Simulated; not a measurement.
Reactions of C2H7NSSi (`C=NCS[SiH3]`).

Gas-phase electronic energies from the program, PBE0-D4/def2-TZVP geometries. CBS: MP2 limit from def2 TZ/QZ plus the TZ coupled-cluster correction, frozen cores. This one scheme is used for every species, atoms too. DFT in def2-TZVPP. No spin–orbit coupling; open shells (•) take unrestricted orbitals. Spin–orbit coupling would lower the free atoms: a little for C, S, Si. Elements past krypton have def2 core potentials. For Br, In, Sn, Te outer-core shells are correlated without core-valence functions, so the limit isn't a true one: a few kJ/mol of doubt a bond, and 10 to 20 or more in all where bonds break to atoms. Scalar relativity is left out up to krypton. One conformer a species, not always the lowest.

```json
{"reaction": "`C=NCS[SiH3]` + `[OH][SnH]([F])[F]` → `[F][SnH]([F])[O][SiH3]` + `C=NCS`", "CCSD/CBS(def2) (kcal/mol)": "-11.0", "PBE0-D4 (kcal/mol)": "-6.5", "PBE-D4 (kcal/mol)": "-5.0", "ωB97X-V (kcal/mol)": "-9.4", "CCSD(T)/CBS(def2) (kcal/mol)": "-9.9"}
{"reaction": "`C=NCS[SiH3]` + H₂S → `[SiH3]SCS` + `C=N`", "CCSD/CBS(def2) (kcal/mol)": "0.8", "PBE0-D4 (kcal/mol)": "1.1", "PBE-D4 (kcal/mol)": "1.0", "ωB97X-V (kcal/mol)": "1.3", "CCSD(T)/CBS(def2) (kcal/mol)": "0.7"}
{"reaction": "`C=NCS[SiH3]` + H₂Te → `C=NC[TeH]` + `[SiH3]S`", "CCSD/CBS(def2) (kcal/mol)": "-3.7", "PBE0-D4 (kcal/mol)": "-3.2", "PBE-D4 (kcal/mol)": "-4.3", "ωB97X-V (kcal/mol)": "-1.8", "CCSD(T)/CBS(def2) (kcal/mol)": "-4.1"}
{"reaction": "`C=NCS[SiH3]` → 2 C• + 7 H• + N• + S• + Si•", "CCSD/CBS(def2) (kcal/mol)": "994.9", "PBE0-D4 (kcal/mol)": "1014.7", "PBE-D4 (kcal/mol)": "1033.5", "ωB97X-V (kcal/mol)": "1018.5", "CCSD(T)/CBS(def2) (kcal/mol)": "1011.7"}
{"reaction": "`C=NCS[SiH3]` + `[OH][In]([SH])[Br]` → `[SiH3][O][In]([SH])[Br]` + `C=NCS`", "CCSD/CBS(def2) (kcal/mol)": "-11.4", "PBE0-D4 (kcal/mol)": "-7.2", "PBE-D4 (kcal/mol)": "-5.5", "ωB97X-V (kcal/mol)": "-10.0", "CCSD(T)/CBS(def2) (kcal/mol)": "-10.4"}
{"reaction": "`C=NCS[SiH3]` + `O[SiH3]` → `C=NCO[SiH3]` + `[SiH3]S`", "CCSD/CBS(def2) (kcal/mol)": "4.5", "PBE0-D4 (kcal/mol)": "4.6", "PBE-D4 (kcal/mol)": "5.0", "ωB97X-V (kcal/mol)": "3.3", "CCSD(T)/CBS(def2) (kcal/mol)": "5.3"}
{"reaction": "`C=NCS[SiH3]` + H₂ → `CS[SiH3]` + `C=N`", "CCSD/CBS(def2) (kcal/mol)": "-17.5", "PBE0-D4 (kcal/mol)": "-15.5", "PBE-D4 (kcal/mol)": "-13.9", "ωB97X-V (kcal/mol)": "-16.0", "CCSD(T)/CBS(def2) (kcal/mol)": "-15.9"}
{"reaction": "`C=NCS[SiH3]` + `BO[SiH2]S` → `BO[SiH2]S[SiH3]` + `C=NCS`", "CCSD/CBS(def2) (kcal/mol)": "-1.1", "PBE0-D4 (kcal/mol)": "-1.1", "PBE-D4 (kcal/mol)": "-0.8", "ωB97X-V (kcal/mol)": "-0.9", "CCSD(T)/CBS(def2) (kcal/mol)": "-1.1"}
{"reaction": "`C=NCS[SiH3]` + `O[CH2][AlH][Cl]` → `[SiH3]O[CH2][AlH][Cl]` + `C=NCS`", "CCSD/CBS(def2) (kcal/mol)": "-9.4", "PBE0-D4 (kcal/mol)": "-7.1", "PBE-D4 (kcal/mol)": "-6.4", "ωB97X-V (kcal/mol)": "-9.1", "CCSD(T)/CBS(def2) (kcal/mol)": "-9.1"}
{"reaction": "`C=NCS[SiH3]` + `C[CH2][AlH][OH]` → `C[CH2][AlH][O][SiH3]` + `C=NCS`", "CCSD/CBS(def2) (kcal/mol)": "-13.4", "PBE0-D4 (kcal/mol)": "-10.0", "PBE-D4 (kcal/mol)": "-8.4", "ωB97X-V (kcal/mol)": "-12.5", "CCSD(T)/CBS(def2) (kcal/mol)": "-12.2"}
```

Largest T1 diagnostic: 0.015, for `[OH][SnH]([F])[F]`.

Wall-clock times of runs on species here (2 to 14 atoms): PBE-D4/def2-TZVPP single point (22 runs), 0.1 to 5.5 s each on 2 to 4 threads; PBE0-D4/def2-TZVPP single point (22 runs), 0.05 to 8.5 s each on 2 to 4 threads; wB97X-V/def2-TZVPP single point (22 runs), 0.15 to 18 s each on 2 to 4 threads; PBE0-D4/def2-TZVP relaxation (22 runs), 0.15 s to 1.7 min each on 2 to 4 threads, plus one NVIDIA H100 GPU for 2 of the runs; CCSD(T)/def2-TZVPP single point (22 runs), 0.1 s to 8.8 min each on 2 to 4 threads, plus one NVIDIA H100 GPU for 2 of the runs; PBE0-D4/def2-TZVP vibrational analysis (16 runs), 0.15 s to 3.5 min each on 2 to 4 threads. They ran on various AMD EPYC, Arm Neoverse and Intel Xeon processors (where recorded). Some hosts and some GPUs were shared, so the times are rough. The program was a development build.
